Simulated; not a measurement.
```yaml
crystal:
  periodic: [false, false, false]
  atoms:
    - {symbol: O, position_ang: [0.408098, -0.699847, -2.589102]}
    - {symbol: S, position_ang: [-0.671464, -1.594905, -2.076849]}
    - {symbol: O, position_ang: [-0.742990, -3.047090, -1.687721]}
    - {symbol: O, position_ang: [-1.209575, -0.812526, -0.843734]}
    - {symbol: C, position_ang: [-2.146704, -0.601076, -3.168463]}
    - {symbol: C, position_ang: [-2.767122, -1.934660, -3.915609]}
    - {symbol: F, position_ang: [-2.809964, -3.151935, -3.660531]}
    - {symbol: C, position_ang: [-3.695672, -1.390076, -4.806877]}
    - {symbol: F, position_ang: [-4.493880, -2.273560, -5.539051]}
    - {symbol: C, position_ang: [-4.262179, -0.116204, -5.338310]}
    - {symbol: F, position_ang: [-4.543794, 0.188992, -6.056958]}
    - {symbol: C, position_ang: [-3.311795, 0.927835, -4.431105]}
    - {symbol: F, position_ang: [-3.451899, 2.717511, -4.853759]}
    - {symbol: C, position_ang: [-2.502858, 0.474125, -3.594399]}
    - {symbol: F, position_ang: [-1.680182, 1.416304, -3.061595]}
    - {symbol: C, position_ang: [0.978230, -0.035668, 5.648640]}
    - {symbol: C, position_ang: [0.007001, -0.740396, 5.217536]}
    - {symbol: C, position_ang: [-0.349826, -0.567417, 4.099869]}
    - {symbol: C, position_ang: [0.364599, -0.170755, 3.002153]}
    - {symbol: S, position_ang: [-0.135169, -0.038315, 1.497603]}
    - {symbol: C, position_ang: [0.111747, 1.424065, 0.785365]}
    - {symbol: C, position_ang: [0.251204, 1.821380, -0.434877]}
    - {symbol: C, position_ang: [0.387172, 3.250342, -0.790359]}
    - {symbol: C, position_ang: [0.117810, 4.127592, 0.037049]}
    - {symbol: C, position_ang: [-0.349297, 3.770978, 1.348895]}
    - {symbol: C, position_ang: [-0.176614, 2.738829, 1.792953]}
    - {symbol: C, position_ang: [1.030015, -1.139132, 0.683123]}
    - {symbol: C, position_ang: [2.615608, -0.614331, 0.216350]}
    - {symbol: C, position_ang: [3.293272, -1.611548, -0.478770]}
    - {symbol: C, position_ang: [2.824954, -2.628401, -0.587122]}
    - {symbol: C, position_ang: [2.006173, -3.438450, -0.242730]}
    - {symbol: C, position_ang: [0.948305, -2.477371, 0.530099]}
    - {symbol: C, position_ang: [1.897841, 0.343162, 3.346123]}
    - {symbol: C, position_ang: [2.388887, 0.438510, 4.840065]}
    - {symbol: H, position_ang: [1.604027, 0.054453, 6.951015]}
    - {symbol: H, position_ang: [-0.368939, -0.853129, 6.060317]}
    - {symbol: H, position_ang: [-1.085578, -1.123196, 3.731725]}
    - {symbol: H, position_ang: [0.563945, 1.108439, -1.256648]}
    - {symbol: H, position_ang: [0.583956, 3.285915, -1.960934]}
    - {symbol: H, position_ang: [-0.107866, 5.151186, -0.321247]}
    - {symbol: H, position_ang: [-0.593229, 4.633523, 2.025947]}
    - {symbol: H, position_ang: [-0.481939, 2.451749, 2.461541]}
    - {symbol: H, position_ang: [2.824469, 0.542454, 0.373960]}
    - {symbol: H, position_ang: [4.305759, -1.011872, -0.635042]}
    - {symbol: H, position_ang: [3.648657, -3.441020, -1.187116]}
    - {symbol: H, position_ang: [1.695828, -4.400064, -0.528563]}
    - {symbol: H, position_ang: [-0.074188, -3.126990, 0.956275]}
    - {symbol: H, position_ang: [2.633504, 0.992336, 2.458673]}
    - {symbol: H, position_ang: [2.973128, 1.151760, 4.859903]}
basis:
  gaussian: {orbitals: "6-31G*", fitting: {mean_field: def2-universal-jkfit}}
hamiltonian: {xc: {name: RPBE}}
scf: {lower_state_search: light}
```

```sh
$ dft run in.yaml --threads 2 --pin off --events-out ev --progress --plain --max-ram 32768MiB --backend cuda --devices 0, --max-vram 18GiB
```

Shortened log:

```
Functional definition: RPBE
2942 factors; integrals over basis functions are off by at most 7.7e-2 eV
mean field evaluation 1: about -66404.2541 eV, gradient 1.6e2 eV
mean field evaluation 2: about -65954.6336 eV, gradient 3.9e2 eV
mean field evaluation 4: about -66420.0407 eV, gradient 1.0e2 eV
mean field evaluation 8: about -66462.0253 eV, gradient 2.1e1 eV
mean field evaluation 16: about -66463.1715 eV, gradient 6.9e-1 eV
mean field evaluation 32: about -66463.1728 eV, gradient 7.2e-5 eV
mean field evaluation 64: about -66446.5786 eV, gradient 3.7e1 eV
mean field evaluation 96: about -66459.2024 eV, gradient 1.4e1 eV
mean field -66463.17281843 eV, -2442.4765507207 hartree, gradient 3.5e-5 eV, S^2 0.000000; 6 other end points of the search recorded, 0 dependent functions left out
reference -66463.17287708 eV, -2442.4765528760 hartree; 130, 130 occupied and 418, 418 virtual orbitals, 2942 factors
Total energy: -66463.17287708 eV, -2442.4765528760 hartree
```

Hardware: 2 threads of AMD EPYC 7R13 on a shared host and a share (18 GiB) of an NVIDIA H100 80GB HBM3. Wall time 54 s, peak host memory 1.2 GiB.

The 6-31G sets use Cartesian d functions.
